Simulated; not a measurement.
Two structures of CH4NOSi, doublet, reached by relaxing down either side of one saddle point (PBE0-D4/def2-TZVP). Energies are electronic, without zero-point energy. Program: an electronic-structure code. Basis: def2-TZVPP and def2-QZVPP. Cores are frozen in the correlated methods; orbitals are unrestricted. Extrapolation: Hartree–Fock as exp(−7.88 √X), correlation as X^−2.97. First:

H1  (0.481, -1.614, -0.499)
O2  (-0.052, -1.081, 0.099)
Si3  (0.633, 0.338, 0.706)
C4  (-1.529, -0.391, -1.331)
N5  (-1.986, 0.632, -1.637)
H6  (-0.452, 1.007, 1.446)
H7  (1.164, 1.173, -0.395)
H8  (1.740, -0.064, 1.611)
(Å)

Second:

```
8
angstrom
H -1.2871 -0.5874 -1.2017
O -0.1814 -0.0126 0.4762
Si 1.1291 0.5845 1.3012
C -1.8249 -0.8656 -2.0906
N -2.3947 -1.1606 -3.0405
H 0.7848 0.9542 2.6956
H 1.7719 1.7159 0.5889
H 2.0022 -0.6282 1.2710
```

Which bonds change from the first to the second?

SiH₄O ([OH][SiH3]) + CN → SiH₃O ([O][SiH3]) + HCN ([CH][N]); bonds formed: H1–C4; bonds broken: H1–O2.

Give the saddle point's structure and its height above each. (Judge from chemistry; the value comes from the calculation.)

The calculation gives: 10.00 kcal/mol above the first and 19.14 kcal/mol above the second (CCSD(T) at an estimated basis limit (MP2 extrapolated from triple and quadruple zeta, plus CCSD(T) − MP2 in triple zeta)).
| atom | x (Å) | y (Å) | z (Å) |
| --- | --- | --- | --- |
| H1 | -0.2739 | -1.0548 | -0.7274 |
| O2 | 0.2234 | -1.0874 | 0.1745 |
| Si3 | 0.8019 | 0.3294 | 0.8533 |
| C4 | -1.4357 | -0.3909 | -1.4511 |
| N5 | -2.2747 | 0.1309 | -2.0544 |
| H6 | -0.2679 | 1.0421 | 1.5896 |
| H7 | 1.3975 | 1.2099 | -0.1789 |
| H8 | 1.8295 | -0.1792 | 1.7946 |

T1 diagnostic: at most 0.051. ⟨S²⟩ of the unrestricted Hartree–Fock references: 0.76 to 1.10 (a pure state has 0.75). The T1 diagnostic is large here, which may signal multireference character or strong orbital relaxation, so CCSD(T) is less sure. The unrestricted reference is spin-contaminated, which hurts MP2 most.

Radical steps of this kind take place in plasma deposition and etching.

Labels in which every atom is bracketed show which atoms are joined, not bond orders.

For scale, one of the runs: CCSD(T)/def2-TZVPP, 191 basis functions, launched by `dft run in.yaml --threads 4 --pin off --events-out ev --progress --plain --max-ram 9574MiB`. The run took 3.9 min on 4 CPU threads of an Intel Xeon (shared host), with 5.5 GiB of host memory at its peak.
